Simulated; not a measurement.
`CC(N)[SiH2]F` → `CC(N)F` + `[SiH2]` at 600 K and 1 bar (silylene formation by 1,1-elimination).

Isolated molecules relaxed with PBE0-D4/def2-TZVP; ΔE leaves out vibrations. CCSD(T)/CBS is the MP2 limit (def2-TZVPP, def2-QZVPP) plus CCSD(T) − MP2 in def2-TZVPP, frozen cores. This one scheme is used for every species. Each species was taken in one conformer, which may not be the lowest.

| species | CCSD(T)/CBS energy (Eh) | H − E (kJ/mol) | S (J/(mol·K)) |
| --- | --- | --- | --- |
| `CC(N)[SiH2]F` | -524.55332 | 336.7 | 448.1 |
| `CC(N)F` | -234.21706 | 271.6 | 359.0 |
| `[SiH2]` | -290.19011 | 52.1 | 233.9 |

H − E and S are ideal-gas, rigid-rotor, harmonic terms from PBE0-D4/def2-TZVP, for one conformer and one mirror image of each species. 1 Eh = 2625.50 kJ/mol, R = 8.31446 J/(mol·K).

Question: By hand: ΔE, ΔH, ΔS and ΔG.

Answer: ΔE = (-234.21706) + (-290.19011) − (-524.55332) = 0.14615 Eh = 383.7 kJ/mol. Δ(H − E) = 271.6 + 52.1 − 336.7 = -13.0, so ΔH = 370.7 kJ/mol. ΔS = 359.0 + 233.9 − 448.1 = 144.8 J/(mol·K). ΔG = 370.7 − 600 × (144.8)/1000 = 283.8 kJ/mol.

Question: By hand: the equilibrium constant, and the temperature at which ΔG would vanish if ΔH and ΔS stayed fixed.

Answer: log₁₀ K = −ΔG/(RT ln 10) = -24.7. ΔG = 0 at ΔH/ΔS = 2560 K, far beyond where these terms or the molecules hold.

The number of gas molecules changes by +1, which sets the sign of ΔS. A doubt of 5 kJ/mol in ΔE shifts log₁₀ K by 0.4 here. Other conformers and mirror images would add mixing entropy, several J/(mol·K) or more a flexible species. These are equilibria of isolated gas molecules and say nothing of rates. Largest T1 diagnostic: 0.014 (customary marks: 0.02 for closed shells, 0.045 for open ones).

Wall-clock times of runs on species here (3 to 13 atoms): CCSD(T)/def2-QZVPP single point, 2.1 s on 2 threads; PBE0-D4/def2-TZVP relaxation (3 runs), 1.3 to 24 s each on 2 to 4 threads; MP2/def2-QZVPP single point (2 runs), 20 to 24 s each on 2 to 4 threads; PBE0-D4/def2-TZVP vibrational analysis (3 runs), 0.9 s to 2.2 min each on 2 to 4 threads. They ran on Arm Neoverse V2 or Intel Xeon Platinum 8488C (where recorded). Some hosts were shared with other jobs. The program was a development build.
